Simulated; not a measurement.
Results at the PBE0-D4/def2-TZVP geometry: LUMO energy (PBE0/def2-TZVPP) 0.09 eV; HOMO–LUMO gap (ωB97M-V/def2-TZVPP) 10.58 eV; size of the dipole moment (PBE/def2-TZVPP) 2.96 D.

Each molecule was computed in one conformer, which needn't be the lowest.

Q: Which molecule gave them?
A. `C[Se]C(O)F`
B. `FC1=CC(F)S1`
C. `F[SiH]([AlH2])S`
D. `C=[CH][Al]([OH])[OH]`

A: A. The others give `FC1=CC(F)S1`: -0.75, 10.35, 1.44; `F[SiH]([AlH2])S`: -0.94, 10.01, 0.38; `C=[CH][Al]([OH])[OH]`: -0.81, 11.51, 1.34.

Wall times of runs on species here: PBE0-D4/def2-TZVP vibrational analysis (2 runs), 64 s to 1.8 min each. They ran on 2 to 4 threads of Arm Neoverse V2 or Intel Xeon 6975P-C. Shared hosts; development build.
